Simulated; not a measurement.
Consider the ligand exchange at the Si–N bond: `N[SiH2]F` + `N=CF` → `F/C=N/[SiH2]F` + NH₃.

Program: an electronic-structure code. Geometries: PBE0-D4/def2-TZVP. ΔE: electronic, gas phase. CCSD(T)/CBS adds triple-zeta CCSD(T) − MP2 to the extrapolated MP2 energy (def2 sets, frozen cores). This one scheme is used for every species. Functionals use def2-TZVPP. B3LYP here is the variant with VWN-RPA as its local correlation; programs differ in this. Each species was taken in one conformer, which may not be the lowest.

Problem. Is it downhill or uphill in electronic energy at CCSD(T)/CBS, and by how much? (Estimate.)

Solution. Computed: Uphill: ΔE = +1.3 kcal/mol.

Problem. What do these levels give: PBE-D4, BLYP-D4, r2SCAN-D4, r2SCAN0-D4, ωB97M-V, B2PLYP, PBE0, B3LYP, r2SCANh, r2SCAN0, CAM-B3LYP, HF/def2-SVP? (Best estimate.)

Solution. Computed: PBE-D4 0.6, BLYP-D4 0.2, r2SCAN-D4 0.6, r2SCAN0-D4 1.0, ωB97M-V 1.4, B2PLYP 1.0, PBE0 1.3, B3LYP 1.1, r2SCANh 0.9, r2SCAN0 1.1, CAM-B3LYP 1.6, HF/def2-SVP 2.0 kcal/mol.

Problem. What do rigid-rotor, harmonic-oscillator terms from PBE0-D4/def2-TZVP frequencies (298.15 K, 1 bar) make of the CCSD(T)/CBS value? (An estimate is asked.)

Solution. The calculation gave: ΔZPE = -0.6 kcal/mol, ΔH = +1.3 kcal/mol, ΔS = -12 J/(mol·K), ΔG = +2.2 kcal/mol.

Largest T1 diagnostic among the species: 0.013.

At CCSD(T), def2-SVP lies +0.9 kcal/mol from the extrapolated value and def2-TZVPP +0.1 kcal/mol. Leaving LDA and LC-ωPBE aside and taking each functional with its dispersion term where it has one, the values spread over 1.2 kcal/mol, from BLYP-D4 to ωB97M-V.

Wall times of runs on species here (4 to 8 atoms): CCSD(T)/def2-SVP single point (4 runs), 0.4 to 4.6 s each; PBE-D4/def2-TZVPP single point (4 runs), 0.8 to 3.2 s each; B97M-V/def2-TZVPP single point (4 runs), 1.2 to 13 s each; PBE0-D4/def2-TZVP vibrational analysis (4 runs), 7.5 s to 2.3 min each. They ran on 2 threads of various AMD EPYC and Arm Neoverse processors (where recorded). Some hosts were shared, so the times are rough. The program was a development build.
